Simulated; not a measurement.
`C=C[SiH](F)S[SiH2]Cl` + `BNC` → `BN(C)C=C` + `F[SiH2]S[SiH2]Cl`  (substitution at a C–Si bond)

Gas-phase electronic energies from the program, PBE0-D4/def2-TZVP geometries. CCSD(T)/CBS adds triple-zeta CCSD(T) − MP2 to the extrapolated MP2 energy (def2 sets, frozen cores). Functionals use def2-TZVPP. B3LYP here is the variant with VWN-RPA as its local correlation; programs differ in this. Each species was taken in one conformer, which may not be the lowest.

| level | ΔE (kJ/mol) |
| --- | --- |
| r2SCAN-D4 | 39.0 |
| ωB97X-V | 40.2 |
| B3LYP | 36.2 |
| HF/def2-TZVPP | 39.6 |
| SCS-MP2/def2-TZVPP | 39.2 |
| HF/def2-QZVPP | 38.8 |
| MP2/CBS(def2) | 40.6 |
| CCSD/CBS(def2) | 42.3 |

Q: What does CCSD(T)/CBS give? (Estimate.)

A: The calculation gave: +41.8 kJ/mol. The listed levels differ from it by -2.8, -1.6, -5.6, -2.2, -2.6, -3.0, -1.2, 0.5 kJ/mol.

Largest T1 diagnostic among the species: 0.013.

The D4 term adds +5.4 kJ/mol with B3LYP and +3.6 kJ/mol with PBE0; it sums over pairs of atoms, weighted by their polarisabilities, and B3LYP, whose exchange is more repulsive, gets the larger term.

CCSD(T)/CBS has its own doubt, a few kJ/mol and more with outer-core shells, so smaller differences from it don't rank the levels.

Wall-clock times of runs on species here (9 to 13 atoms): PBE0-D4/def2-TZVPP single point (4 runs), 0.85 to 7 s each on 2 to 4 threads, plus one NVIDIA H100 GPU for one of the runs; PBE0-D4/def2-TZVP vibrational analysis (2 runs), 28 s to 2.3 min each on 4 threads. They ran on various AMD EPYC, Arm Neoverse and Intel Xeon processors. The hosts and some GPUs were shared, and the program was a development build.
